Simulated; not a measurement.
One elementary step

Start structure (SiH2Cl2O, singlet), relaxed at PBE0-D4/def2-TZVP:

Si1  (1.596, -0.919, 0.505)
O2  (0.299, -0.596, -0.481)
H3  (-1.151, 0.691, -0.331)
Cl4  (-2.174, 1.479, -0.396)
Cl5  (1.188, 0.473, 1.984)
H6  (0.242, -1.129, -1.281)
(Å)

The step: SiHClO ([OH][Si][Cl]) + HCl → SiH₂Cl₂O ([OH2][Si]([Cl])[Cl]); bonds formed: Si1–Cl4, O2–H3; bonds broken: H3–Cl4; bonds weakened to dative contacts: Si1–O2. Basis: def2-TZVPP and def2-QZVPP; cores frozen in the correlated methods. Extrapolation: Hartree–Fock as exp(−7.88 √X), correlation as X^−2.97. Energies below are by CCSD(T) at an estimated basis limit (MP2 extrapolated from triple and quadruple zeta, plus CCSD(T) − MP2 in triple zeta).

Question: What are the electronic barrier and the energy of the step, from the start structure to the end structure? (To be estimated.)

Answer: The calculation gives: Barrier 58.6 kJ/mol; step energy -24.3 kJ/mol (downhill); reverse barrier, their difference, 82.8 kJ/mol. Barrier and step energy count from the start structure, the reverse barrier from the end structure.

The saddle point: One imaginary mode of 713i cm⁻¹.
```
   pair  start (Å)  saddle (Å)  end (Å)
Si1–Cl4       4.56        2.57     2.14
  O2–H3       1.94        1.34     0.97
 Si1–O2       1.66        1.79     2.09
 H3–Cl4       1.29        1.46     3.40
```

Zero-point energy (harmonic, PBE0-D4): ZPE is 63.7 kJ/mol at the start and 60.2 kJ/mol at the saddle, so the barrier goes from 58.6 to 55.0 kJ/mol.

T1 diagnostic: at most 0.013.

Labels in which every atom is bracketed show which atoms are joined, not bond orders.

For scale, one of the runs: CCSD(T)/def2-TZVPP, 185 basis functions, launched by `dft run in.yaml --threads 2 --pin off --events-out ev --progress --plain --max-ram 4352MiB`. The run took 48 s on 2 CPU threads of an Arm Neoverse V2 (shared host), with 1.7 GiB of host memory at its peak.
